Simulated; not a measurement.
Kinetic energies: the exact non-interacting value of the Kohn-Sham orbitals and orbital-free approximations, in hartree. Species: Sr [Kr] 5s2; Th4+ [Rn]. All-electron calculation, non-relativistic Kohn-Sham, PBE, spin-polarised, spherical densities, point nucleus. Program: a radial shooting solver on a logarithmic mesh with Libxc functionals. Every spin shell is full or empty, so the densities are truly spherical. Functionals are evaluated on that one density, not self-consistently.

functional,Sr,Th4+
exact,3131.29,24356.2
Thomas-Fermi,2950.9,23277
TF + vW,4376.4,31566
APBEK,3135.4,24371
Perdew 92,3109.6,24200
Thakkar,3116.2,24162
Pearson,3099.3,24164
LKT,3799.4,28068
PG1,3658.6,27246
Ernzerhof,3119.6,24246

Run times: of two timed runs behind this, the shorter took 0.21 s of wall time and the longer 0.3 s, on one thread (processor not recorded).
